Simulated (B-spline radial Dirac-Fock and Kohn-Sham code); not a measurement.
## Photoelectron lines of Lr⁺ at 218 eV

System: lawrencium as Lr⁺, configuration [Rn] 5f14 7s2.

The run's input, task.json:

```json
{"items": [{
  "Z": 103,
  "q": 1,
  "cfg": [[1, 0, 2], [2, 0, 2], [2, 1, 6], [3, 0, 2], [3, 1, 6], [3, 2, 10], [4, 0, 2], [4, 1, 6], [4, 2, 10], [4, 3, 14], [5, 0, 2], [5, 1, 6], [5, 2, 10], [5, 3, 14], [6, 0, 2], [6, 1, 6], [7, 0, 2]],
  "A": 266,
  "rrms": 5.9465,
  "do": ["binding", "quiet", "photo"],
  "hv": [27.2, 32.9, 36.6, 68.0, 96.5, 199.0, 218.0, 412.0, 423.0, 484.0, 542.0, 677.0, 1120.0, 1180.0, 1660.0, 1910.0, 13300.0, 16400.0, 20600.0, 58900.0, 74800.0, 78300.0, 119000.0]
}]}
```

Run with: `python xray_run.py task.json out`

Model: a relativistic central-field model (Hartree-Slater potential of the initial state, Latter tail, multipole expansion of the photon field, Dirac-Fock thresholds). Program: a B-spline atomic structure program. The asymmetry parameter β is from the dipole term alone. Kinetic energies are from the vacuum level.

The last column is dσ/dΩ = σ/(4π) · [1 + β P₂(cos θ)] at θ = 0° from the polarisation vector of linearly polarised light.

| subshell | electrons | binding (eV) | kinetic (eV) | σ (kb) | β | dσ/dΩ (kb/sr) |
| --- | --- | --- | --- | --- | --- | --- |
| 5d3/2 | 4 | 193.2 | 24.75 | 738 | 0.32 | 77.7 |
| 5d5/2 | 6 | 175.9 | 42.08 | 730 | 1.51 | 146 |
| 5f5/2 | 6 | 25.84 | 192.2 | 423 | 1.39 | 80.7 |
| 5f7/2 | 8 | 23.28 | 194.7 | 426 | 1.56 | 86.7 |
| 6s | 2 | 88.72 | 129.3 | 39.1 | -0.61 | 1.21 |
| 6p1/2 | 2 | 58.51 | 159.5 | 80.3 | 1.17 | 13.9 |
| 6p3/2 | 4 | 39.01 | 179.0 | 83.6 | -0.38 | 4.11 |
| 7s | 2 | 13.09 | 204.9 | 4.59 | -0.22 | 0.286 |

Branching ratios of the spin-orbit partners (statistical value in brackets): 5d 0.99 (1.50), 5f 1.01 (1.33), 6p 1.04 (2.00).

Run: 10 s of CPU time on 1 thread of Intel(R) Xeon(R) Platinum 8259CL CPU @ 2.50GHz (shared host), peak memory 0.52 GiB.

Values without a named source are computed, but for edge energies of neutral atoms, which are taken from tables.
